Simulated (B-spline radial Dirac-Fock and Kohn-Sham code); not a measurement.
**Scattering functions of Fr⁶⁶⁺**

System: Fr⁶⁶⁺ in the configuration [Ar] 3d3.

Model: relativistic Hartree-Fock (Dirac-Fock) wave functions, averaged over the configuration. Program: a radial finite-basis atomic code. f₀ is the Fourier transform of the spherical electron density, S the Waller-Hartree incoherent function, and s = sin θ/λ.

```
s (Å⁻¹)      f₀       S
      0  21.000   0.000
   0.05  20.994   0.006
    0.1  20.977   0.023
   0.15  20.948   0.051
    0.2  20.908   0.091
   0.25  20.856   0.142
    0.3  20.794   0.204
   0.35  20.720   0.277
    0.4  20.635   0.360
   0.45  20.540   0.454
    0.5  20.434   0.557
    0.6  20.192   0.792
    0.7  19.912   1.062
    0.8  19.596   1.364
    0.9  19.246   1.694
      1  18.867   2.049
    1.1  18.461   2.424
    1.2  18.031   2.816
    1.4  17.117   3.634
    1.6  16.150   4.478
    1.8  15.160   5.324
      2  14.170   6.152
    2.5  11.832   8.075
      3   9.858   9.719
    3.5   8.330  11.084
      4   7.217  12.208
      5   5.851  13.928
      6   5.023  15.211
```

f₀ starts at the number of electrons, 21, and has fallen to half at s ≈ 2.84 Å⁻¹. The sum of ⟨r²⟩ over the electrons is 0.3134 bohr².

Values without a named source are computed, but for edge energies of neutral atoms, which are taken from tables.
